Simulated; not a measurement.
Es31+, configuration [Xe] 4f14. Calculated with a radial shooting solver on a logarithmic mesh with Libxc functionals: scalar-relativistic Kohn-Sham, PBE, spin-polarised, spherical densities, finite nucleus; Fermi nuclear charge, rms radius 5.85 fm (estimated from 0.836 A^(1/3) + 0.57 fm).

Radial electron density D(r) = 4 pi r^2 rho(r):

```
   r/bohr * D(r) (the largest magnitude, 195, reaches the edge; | marks zero)
 0.001875 |                  *
 0.002422 |                       *
 0.003154 |                            *
 0.004074 |                                  *
 0.005305 |                                      *
 0.006853 |                                        *
 0.008923 |                                        *
  0.01153 |                                     *
  0.01501 |                                   *
  0.01954 |                                     *
  0.02525 |                                             *
  0.03287 |                                                      *
  0.04246 |                                                      *
  0.05529 |                                              *
  0.07142 |                                           *
    0.093 |                                                   *
   0.1201 |                                                    *
   0.1564 |                                      *
   0.2021 |                                  *
   0.2631 |                                       *
   0.3399 |                             *
   0.4426 |              *
   0.5763 |       *
   0.7444 |   *
   0.9694 |*
    1.252 *
     1.63 *
```

D(r) has 4 maxima, at r = 0.00736, 0.0377, 0.108, 0.261 bohr, and minima at 0.0153, 0.0670, 0.190 bohr, inside which lie 1.81, 10.68, 30.35 electrons.

Time and hardware: the run behind this took 0.26 s of wall time on one thread (processor not recorded).
